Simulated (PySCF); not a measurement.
Isomers of C6H8OSSi, mass 156.007 u with the commonest isotopes. Method: PBE0/pcSseg-1 in PySCF (dipole) on a GFN2-xTB geometry, gas phase. One conformer each, none proved a minimum here; rigid rotors.

**Question.** Order these by radius of gyration √(Σ m r²/M), largest first.
A. `[O:1]=[CH:2][SiH2:3][CH2:4][c:5]1[cH:6][cH:7][cH:8][s:9]1` with O1–C2–Si3–C4 119°, C2–Si3–C4–C5 54°, Si3–C4–C5–C6 -97°
B. `[CH:1]#[C:2][C:3](=[C:4]=[S:5])[SiH2:6][O:7][CH2:8][CH3:9]` with C2–C3–Si6–O7 -172°, C3–Si6–O7–C8 177°, Si6–O7–C8–C9 -173°
C. `[CH:1]#[C:2][C@@H:3]1[CH2:4][S:5][Si@@H:6]([OH:7])[C:8]1=[CH2:9]` with S5–Si6–O7–H 36°, C2–C3–C4–S5 -173°, C3–C4–S5–Si6 42°, C4–S5–Si6–O7 -145°, S5–Si6–C8–C9 -179°
D. `[SiH3:1][O:2]/[CH:3]=[CH:4]\[c:5]1[cH:6][cH:7][cH:8][s:9]1` with Si1–O2–C3–C4 179°, C3–C4–C5–C6 180°

**Answer.** B (2.525 Å), D (2.403 Å), A (2.367 Å), C (2.240 Å).

**Question.** Order these by out-of-plane moment Σ m c² = (Ia + Ib − Ic)/2, largest first.
A. `[CH:1]#[C:2][C:3](=[C:4]=[S:5])[SiH2:6][O:7][CH2:8][CH3:9]` with C2–C3–Si6–O7 -172°, C3–Si6–O7–C8 177°, Si6–O7–C8–C9 -173°
B. `[CH:1]#[C:2][C:3](=[C:4]=[S:5])[SiH2:6][CH2:7][O:8][CH3:9]` with C2–C3–Si6–C7 178°, C3–Si6–C7–O8 63°, Si6–C7–O8–C9 -175°
C. `[O:1]=[CH:2][SiH2:3][CH2:4][c:5]1[cH:6][cH:7][cH:8][s:9]1` with O1–C2–Si3–C4 119°, C2–Si3–C4–C5 54°, Si3–C4–C5–C6 -97°
D. `[SiH3:1][O:2]/[CH:3]=[CH:4]\[c:5]1[cH:6][cH:7][cH:8][s:9]1` with Si1–O2–C3–C4 179°, C3–C4–C5–C6 180°
E. `[cH:1]1[cH:2][s:3][c:4]([C@@H:5]2[O:6][CH2:7][SiH2:8]2)[cH:9]1` with S3–C4–C5–O6 -166°
F. `[CH:1]#[C:2][C@@H:3]1[CH2:4][S:5][Si@@H:6]([OH:7])[C:8]1=[CH2:9]` with S5–Si6–O7–H 36°, C2–C3–C4–S5 -173°, C3–C4–S5–Si6 42°, C4–S5–Si6–O7 -145°, S5–Si6–C8–C9 -179°

**Answer.** C (62.15 u·Å²), E (52.08 u·Å²), B (25.31 u·Å²), F (20.91 u·Å²), A (8.82 u·Å²), D (2.86 u·Å²).

**Question.** Order these by rotational constant B, largest first.
A. `[CH:1]#[C:2][C:3](=[C:4]=[S:5])[SiH2:6][CH2:7][O:8][CH3:9]` with C2–C3–Si6–C7 178°, C3–Si6–C7–O8 63°, Si6–C7–O8–C9 -175°
B. `[SiH3:1][O:2]/[CH:3]=[CH:4]\[c:5]1[cH:6][cH:7][cH:8][s:9]1` with Si1–O2–C3–C4 179°, C3–C4–C5–C6 180°
C. `[CH:1]#[C:2][C@@H:3]1[CH2:4][S:5][Si@@H:6]([OH:7])[C:8]1=[CH2:9]` with S5–Si6–O7–H 36°, C2–C3–C4–S5 -173°, C3–C4–S5–Si6 42°, C4–S5–Si6–O7 -145°, S5–Si6–C8–C9 -179°
D. `[O:1]=[CH:2][SiH2:3][CH2:4][c:5]1[cH:6][cH:7][cH:8][s:9]1` with O1–C2–Si3–C4 119°, C2–Si3–C4–C5 54°, Si3–C4–C5–C6 -97°
E. `[CH:1]#[C:2][C:3](=[C:4]=[S:5])[SiH2:6][O:7][CH2:8][CH3:9]` with C2–C3–Si6–O7 -172°, C3–Si6–O7–C8 177°, Si6–O7–C8–C9 -173°

**Answer.** C (917.7 MHz), A (845.6 MHz), E (771.9 MHz), D (722.0 MHz), B (682.8 MHz).

```tsv
SMILES	point group	Ia (u·Å²)	Ib (u·Å²)	Ic (u·Å²)	κ	μa (D)	μb (D)	μc (D)
C#C[C@@H]1CS[Si@@H](O)C1=C	C1	253.28	550.72	762.18	-0.62	1.30	0.83	0.95
[SiH3]O/C=C\c1cccs1	–	163.53	740.11	897.93	-0.91	1.42	0.60	0.01
O=C[SiH2]Cc1cccs1	C1	236.14	699.99	811.83	-0.87	1.94	1.01	0.30
C#CC(=C=S)[SiH2]OCC	C1	349.09	654.69	986.14	-0.45	1.89	1.35	0.06
c1csc([C@@H]2OC[SiH2]2)c1	C1	192.15	642.38	730.37	-0.90	0.95	0.90	1.67
C#CC(=C=S)[SiH2]COC	C1	337.70	597.69	884.77	-0.41	1.67	0.99	0.96
```

Timing: 6 timed runs behind this (PBE0/pcSseg-1 NMR shielding; inputs of 17 atoms) took 49 to 86 s of wall time each (median 76 s), on one thread of Arm Neoverse N1 or Arm Neoverse V1. The hosts were shared, so the times are rough.
